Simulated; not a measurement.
These are PBE-D3(BJ)/def2-SVP values and carry that method's errors. No frequencies were computed at this level.

Input:
```yaml
crystal:
  periodic: [false, false, false]
  atoms:
    - { symbol: Si, position_ang: [1.436248, -0.175374, 0.743633] }
    - { symbol: Si, position_ang: [-0.765085, 2.005987, 0.744265] }
    - { symbol: Si, position_ang: [-2.949902, -0.157685, 0.78899] }
    - { symbol: Si, position_ang: [-0.775774, -2.33565, 0.765622] }
    - { symbol: Si, position_ang: [1.353788, -0.18867, -2.345246] }
    - { symbol: Si, position_ang: [-0.816479, 1.99569, -2.329611] }
    - { symbol: Si, position_ang: [-2.997684, -0.173243, -2.288112] }
    - { symbol: Si, position_ang: [-0.828657, -2.355992, -2.309884] }
    - { symbol: O, position_ang: [0.570291, 1.156411, 1.061032] }
    - { symbol: O, position_ang: [0.569485, -1.502423, 1.087813] }
    - { symbol: O, position_ang: [1.87917, -0.189086, -0.817853] }
    - { symbol: O, position_ang: [-2.09824, 1.174539, 1.117599] }
    - { symbol: O, position_ang: [-0.794693, 2.497455, -0.794374] }
    - { symbol: O, position_ang: [-2.102257, -1.490042, 1.12919] }
    - { symbol: O, position_ang: [-3.465657, -0.164156, -0.742051] }
    - { symbol: O, position_ang: [-0.80407, -2.838749, -0.76873] }
    - { symbol: O, position_ang: [0.510818, 1.145971, -2.684419] }
    - { symbol: O, position_ang: [0.503815, -1.52051, -2.677939] }
    - { symbol: O, position_ang: [-2.157399, 1.156406, -2.656693] }
    - { symbol: O, position_ang: [-2.164565, -1.511237, -2.642621] }
    - { symbol: H, position_ang: [-0.737611, 3.183283, 1.577555] }
    - { symbol: H, position_ang: [-4.115838, -0.152621, 1.638569] }
    - { symbol: H, position_ang: [-0.765162, -3.509082, 1.605412] }
    - { symbol: H, position_ang: [2.519936, -0.193745, -3.195384] }
    - { symbol: H, position_ang: [-0.821855, 3.167984, -3.170567] }
    - { symbol: H, position_ang: [-4.188161, -0.174163, -3.103072] }
    - { symbol: H, position_ang: [-0.845386, -3.537403, -3.137724] }
    - { symbol: C, position_ang: [2.996121, -0.172217, 1.82333] }
    - { symbol: C, position_ang: [3.05982, 1.026387, 2.710068] }
    - { symbol: C, position_ang: [2.907437, 0.997317, 4.020903] }
    - { symbol: H, position_ang: [3.873201, -0.184404, 1.175849] }
    - { symbol: H, position_ang: [3.021647, -1.075672, 2.430887] }
    - { symbol: H, position_ang: [3.223272, 1.966498, 2.202328] }
    - { symbol: H, position_ang: [2.734525, 0.073971, 4.5486] }
    - { symbol: H, position_ang: [2.949806, 1.890074, 4.620611] }
basis:
  gaussian: { orbitals: def2-svp }
hamiltonian:
  xc: pbe
  dispersion: d3bj
relax:
  max_steps: 150
  f_tol: 0.02
scf:
  lower_state_search: "off"
```

Output:

```
[...]
these checks for a lower state are left out or cut short: stability, starts, cluster_reference, orbital_swaps, neighbouring_geometries, increment
4454 factors; their error is unknown
mean field evaluation 96: about -90819.3646 eV, gradient 2.9e-6 eV
mean field -90819.36458474 eV, -3337.5500889129 hartree, gradient 2.9e-6 eV, S^2 0.000000; 0 other end points of the search recorded, 0 dependent functions left out
reference -90819.36465711 eV, -3337.5500915723 hartree; 119, 119 occupied and 295, 295 virtual orbitals, 4454 factors
relax step  11: F+E_penalty+E_count = -90821.01330305 eV  Δ(F+E_penalty+E_count) = -7.211e-3 eV  max|allowed force component| = 8.972e-2 eV/Å  Δτ_max = 0.1192 Å  (20 SCF iters, accepted)
these checks for a lower state are left out or cut short: stability, starts, cluster_reference, orbital_swaps, neighbouring_geometries, increment
4454 factors; their error is unknown
mean field -90819.36829953 eV, -3337.5502254288 hartree, gradient 2.9e-6 eV, S^2 0.000000; 0 other end points of the search recorded, 0 dependent functions left out
reference -90819.36837173 eV, -3337.5502280823 hartree; 119, 119 occupied and 295, 295 virtual orbitals, 4454 factors
relax step  12: F+E_penalty+E_count = -90821.01795070 eV  Δ(F+E_penalty+E_count) = -4.648e-3 eV  max|allowed force component| = 1.705e-1 eV/Å  Δτ_max = 0.1952 Å  (19 SCF iters, accepted)
these checks for a lower state are left out or cut short: stability, starts, cluster_reference, orbital_swaps, neighbouring_geometries, increment
4454 factors; their error is unknown
mean field -90819.37247050 eV, -3337.5503787094 hartree, gradient 2.8e-6 eV, S^2 0.000000; 0 other end points of the search recorded, 0 dependent functions left out
reference -90819.37254263 eV, -3337.5503813599 hartree; 119, 119 occupied and 295, 295 virtual orbitals, 4454 factors
relax step  13: F+E_penalty+E_count = -90821.02300160 eV  Δ(F+E_penalty+E_count) = -5.051e-3 eV  max|allowed force component| = 1.879e-1 eV/Å  Δτ_max = 0.0928 Å  (20 SCF iters, accepted)
these checks for a lower state are left out or cut short: stability, starts, cluster_reference, orbital_swaps, neighbouring_geometries, increment
4454 factors; their error is unknown
mean field -90819.37765043 eV, -3337.5505690682 hartree, gradient 2.8e-6 eV, S^2 0.000000; 0 other end points of the search recorded, 0 dependent functions left out
reference -90819.37772256 eV, -3337.5505717188 hartree; 119, 119 occupied and 295, 295 virtual orbitals, 4454 factors
relax step  14: F+E_penalty+E_count = -90821.02804879 eV  Δ(F+E_penalty+E_count) = -5.047e-3 eV  max|allowed force component| = 1.233e-1 eV/Å  Δτ_max = 0.0943 Å  (20 SCF iters, accepted)
these checks for a lower state are left out or cut short: stability, starts, cluster_reference, orbital_swaps, neighbouring_geometries, increment
4454 factors; their error is unknown
mean field -90819.38378218 eV, -3337.5507944058 hartree, gradient 2.9e-6 eV, S^2 0.000000; 0 other end points of the search recorded, 0 dependent functions left out
reference -90819.38385440 eV, -3337.5507970597 hartree; 119, 119 occupied and 295, 295 virtual orbitals, 4454 factors
relax step  15: F+E_penalty+E_count = -90821.03369670 eV  Δ(F+E_penalty+E_count) = -5.648e-3 eV  max|allowed force component| = 2.048e-1 eV/Å  Δτ_max = 0.1587 Å  (19 SCF iters, accepted)
these checks for a lower state are left out or cut short: stability, starts, cluster_reference, orbital_swaps, neighbouring_geometries, increment
4454 factors; their error is unknown
mean field evaluation 128: about -90819.3876 eV, gradient 1.8e-4 eV
mean field -90819.38757462 eV, -3337.5509337754 hartree, gradient 2.9e-6 eV, S^2 0.000000; 0 other end points of the search recorded, 0 dependent functions left out
reference -90819.38764686 eV, -3337.5509364302 hartree; 119, 119 occupied and 295, 295 virtual orbitals, 4454 factors
relax step  16: F+E_penalty+E_count = -90821.03750065 eV  Δ(F+E_penalty+E_count) = -3.804e-3 eV  max|allowed force component| = 2.411e-1 eV/Å  Δτ_max = 0.1259 Å  (20 SCF iters, accepted)
these checks for a lower state are left out or cut short: stability, starts, cluster_reference, orbital_swaps, neighbouring_geometries, increment
4454 factors; their error is unknown
mean field -90819.38907188 eV, -3337.5509887987 hartree, gradient 2.9e-6 eV, S^2 0.000000; 0 other end points of the search recorded, 0 dependent functions left out
reference -90819.38914407 eV, -3337.5509914517 hartree; 119, 119 occupied and 295, 295 virtual orbitals, 4454 factors
relax step  17: F+E_penalty+E_count = -90821.03984897 eV  Δ(F+E_penalty+E_count) = -2.348e-3 eV  max|allowed force component| = 2.650e-1 eV/Å  Δτ_max = 0.1167 Å  (20 SCF iters, accepted)
these checks for a lower state are left out or cut short: stability, starts, cluster_reference, orbital_swaps, neighbouring_geometries, increment
4454 factors; their error is unknown
mean field -90819.39044656 eV, -3337.5510393173 hartree, gradient 3.0e-6 eV, S^2 0.000000; 0 other end points of the search recorded, 0 dependent functions left out
reference -90819.39051879 eV, -3337.5510419718 hartree; 119, 119 occupied and 295, 295 virtual orbitals, 4454 factors
relax step  18: F+E_penalty+E_count = -90821.04199543 eV  Δ(F+E_penalty+E_count) = -2.146e-3 eV  max|allowed force component| = 4.997e-1 eV/Å  Δτ_max = 0.1022 Å  (20 SCF iters, accepted)
these checks for a lower state are left out or cut short: stability, starts, cluster_reference, orbital_swaps, neighbouring_geometries, increment
4454 factors; their error is unknown
mean field -90819.39289094 eV, -3337.5511291467 hartree, gradient 2.8e-6 eV, S^2 0.000000; 0 other end points of the search recorded, 0 dependent functions left out
reference -90819.39296321 eV, -3337.5511318024 hartree; 119, 119 occupied and 295, 295 virtual orbitals, 4454 factors
relax step  19: F+E_penalty+E_count = -90821.04493156 eV  Δ(F+E_penalty+E_count) = -2.936e-3 eV  max|allowed force component| = 2.873e-1 eV/Å  Δτ_max = 0.0608 Å  (20 SCF iters, accepted)
these checks for a lower state are left out or cut short: stability, starts, cluster_reference, orbital_swaps, neighbouring_geometries, increment
4454 factors; their error is unknown
mean field -90819.39410637 eV, -3337.5511738128 hartree, gradient 2.8e-6 eV, S^2 0.000000; 0 other end points of the search recorded, 0 dependent functions left out
reference -90819.39417863 eV, -3337.5511764685 hartree; 119, 119 occupied and 295, 295 virtual orbitals, 4454 factors
relax step  20: F+E_penalty+E_count = -90821.04698528 eV  Δ(F+E_penalty+E_count) = -2.054e-3 eV  max|allowed force component| = 9.634e-2 eV/Å  Δτ_max = 0.0632 Å  (20 SCF iters, accepted)
these checks for a lower state are left out or cut short: stability, starts, cluster_reference, orbital_swaps, neighbouring_geometries, increment
4454 factors; their error is unknown
mean field evaluation 160: about -90819.7006 eV, gradient 2.2e0 eV
mean field -90819.39464304 eV, -3337.5511935350 hartree, gradient 2.8e-6 eV, S^2 0.000000; 0 other end points of the search recorded, 0 dependent functions left out
reference -90819.39471527 eV, -3337.5511961894 hartree; 119, 119 occupied and 295, 295 virtual orbitals, 4454 factors
relax step  21: F+E_penalty+E_count = -90821.04816780 eV  Δ(F+E_penalty+E_count) = -1.183e-3 eV  max|allowed force component| = 6.473e-2 eV/Å  Δτ_max = 0.0743 Å  (20 SCF iters, accepted)
these checks for a lower state are left out or cut short: stability, starts, cluster_reference, orbital_swaps, neighbouring_geometries, increment
4454 factors; their error is unknown
mean field -90819.39511296 eV, -3337.5512108043 hartree, gradient 2.8e-6 eV, S^2 0.000000; 0 other end points of the search recorded, 0 dependent functions left out
reference -90819.39518518 eV, -3337.5512134584 hartree; 119, 119 occupied and 295, 295 virtual orbitals, 4454 factors
relax step  22: F+E_penalty+E_count = -90821.04889648 eV  Δ(F+E_penalty+E_count) = -7.287e-4 eV  max|allowed force component| = 4.485e-2 eV/Å  Δτ_max = 0.0575 Å  (20 SCF iters, accepted)
these checks for a lower state are left out or cut short: stability, starts, cluster_reference, orbital_swaps, neighbouring_geometries, increment
4454 factors; their error is unknown
mean field -90819.39522870 eV, -3337.5512150577 hartree, gradient 2.8e-6 eV, S^2 0.000000; 0 other end points of the search recorded, 0 dependent functions left out
reference -90819.39530093 eV, -3337.5512177119 hartree; 119, 119 occupied and 295, 295 virtual orbitals, 4454 factors
relax step  23: F+E_penalty+E_count = -90821.04913139 eV  Δ(F+E_penalty+E_count) = -2.349e-4 eV  max|allowed force component| = 2.207e-2 eV/Å  Δτ_max = 0.0459 Å  (21 SCF iters, accepted)
these checks for a lower state are left out or cut short: stability, starts, cluster_reference, orbital_swaps, neighbouring_geometries, increment
4454 factors; their error is unknown
mean field -90819.39528691 eV, -3337.5512171967 hartree, gradient 2.8e-6 eV, S^2 0.000000; 0 other end points of the search recorded, 0 dependent functions left out
reference -90819.39535914 eV, -3337.5512198513 hartree; 119, 119 occupied and 295, 295 virtual orbitals, 4454 factors
relax step  24: F+E_penalty+E_count = -90821.04922869 eV  Δ(F+E_penalty+E_count) = -9.730e-5 eV  max|allowed force component| = 1.580e-2 eV/Å  Δτ_max = 0.0314 Å  (21 SCF iters, accepted)
these checks for a lower state are left out or cut short: stability, starts, cluster_reference, orbital_swaps, neighbouring_geometries, increment
4454 factors; their error is unknown
mean field evaluation 192: about -90819.3954 eV, gradient 1.8e-3 eV
mean field -90819.39536794 eV, -3337.5512201746 hartree, gradient 2.8e-6 eV, S^2 0.000000; 0 other end points of the search recorded, 0 dependent functions left out
reference -90819.39544018 eV, -3337.5512228295 hartree; 119, 119 occupied and 295, 295 virtual orbitals, 4454 factors
relax step  25: F+E_penalty+E_count = -90821.04929297 eV  Δ(F+E_penalty+E_count) = -6.428e-5 eV  max|allowed force component| = 1.444e-2 eV/Å  Δτ_max = 0.0222 Å  (22 SCF iters, accepted)
Total energy: -90821.04936522 eV, -3337.6120034534 hartree
Atom 0 at     1.572955     0.158193     0.661891 Å, force    -0.004092    -0.004879     0.005413 eV/Å
Atom 1 at    -0.749919     2.368304     0.465849 Å, force    -0.000960    -0.001025    -0.002863 eV/Å
Atom 2 at    -2.945882     0.096954     0.876835 Å, force     0.001476     0.002117    -0.002966 eV/Å
Atom 3 at    -0.643728    -2.101990     1.063532 Å, force     0.006078     0.005711     0.002555 eV/Å
Atom 4 at     1.420485    -0.257213    -2.486842 Å, force    -0.003061    -0.004350     0.001037 eV/Å
Atom 5 at    -0.889504     1.953326    -2.676966 Å, force    -0.003160    -0.000378     0.003504 eV/Å
Atom 6 at    -3.089274    -0.324251    -2.285231 Å, force     0.001120     0.000825     0.002700 eV/Å
Atom 7 at    -0.791296    -2.522678    -2.098117 Å, force     0.002269     0.005393    -0.004230 eV/Å
Atom 8 at     0.645230     1.534099     0.788602 Å, force     0.004041     0.004460     0.004502 eV/Å
Atom 9 at     0.705830    -1.151390     1.208387 Å, force    -0.006320     0.002772    -0.012495 eV/Å
Atom 10 at     1.982370    -0.083853    -0.934827 Å, force     0.004041     0.006706    -0.001429 eV/Å
Atom 11 at    -2.065931     1.500957     0.989249 Å, force     0.001496    -0.002729     0.000870 eV/Å
Atom 12 at    -0.873072     2.647735    -1.167972 Å, force     0.001899    -0.005421     0.001207 eV/Å
Atom 13 at    -2.009267    -1.195356     1.332513 Å, force    -0.002134    -0.003499     0.001957 eV/Å
Atom 14 at    -3.473806    -0.112575    -0.683980 Å, force     0.001217     0.000365    -0.000540 eV/Å
Atom 15 at    -0.702185    -2.765129    -0.458770 Å, force    -0.004394    -0.008615     0.002068 eV/Å
Atom 16 at     0.486906     1.052644    -2.899153 Å, force     0.002410     0.000750    -0.004923 eV/Å
Atom 17 at     0.523817    -1.649681    -2.615311 Å, force    -0.002077     0.002740     0.008548 eV/Å
Atom 18 at    -2.228854     0.984680    -2.836627 Å, force     0.001060     0.000102    -0.001540 eV/Å
Atom 19 at    -2.189480    -1.707414    -2.471690 Å, force     0.000281    -0.000701    -0.000299 eV/Å
Atom 20 at    -0.716730     3.668298     1.173481 Å, force    -0.000523     0.000200     0.000049 eV/Å
Atom 21 at    -4.117815     0.187857     1.776033 Å, force    -0.000154    -0.000067     0.000085 eV/Å
Atom 22 at    -0.583318    -3.192399     2.062677 Å, force     0.000162     0.000161    -0.000071 eV/Å
Atom 23 at     2.574215    -0.340330    -3.410787 Å, force     0.000216    -0.000111    -0.000038 eV/Å
Atom 24 at    -0.941161     3.022939    -3.698628 Å, force    -0.000017     0.000033    -0.000003 eV/Å
Atom 25 at    -4.337046    -0.449454    -3.071123 Å, force    -0.000189     0.000008    -0.000120 eV/Å
Atom 26 at    -0.799671    -3.834528    -2.783296 Å, force     0.000096     0.000022    -0.000155 eV/Å
Atom 27 at     3.112981     0.355108     1.695317 Å, force     0.001628     0.002904    -0.002474 eV/Å
Atom 28 at     2.774280     0.729196     3.109798 Å, force    -0.006146     0.005249    -0.002032 eV/Å
Atom 29 at     2.799053    -0.106467     4.163113 Å, force     0.000483     0.002395     0.014442 eV/Å
Atom 30 at     3.739241     1.131161     1.204997 Å, force     0.002346     0.001357    -0.003274 eV/Å
Atom 31 at     3.670288    -0.603821     1.646781 Å, force     0.000949    -0.002879     0.002163 eV/Å
Atom 32 at     2.435855     1.769882     3.262161 Å, force    -0.003645     0.001882    -0.004325 eV/Å
Atom 33 at     3.117817    -1.156669     4.057883 Å, force    -0.001375    -0.013358    -0.002348 eV/Å
Atom 34 at     2.501525     0.229714     5.168193 Å, force     0.004977     0.001860    -0.004975 eV/Å
Dipole moment:     0.143592     0.024115     0.049948 e Å
Checks for a lower state left out: stability, starts, cluster_reference, orbital_swaps, neighbouring_geometries, increment
```

Cost: very roughly 23 core-minutes.
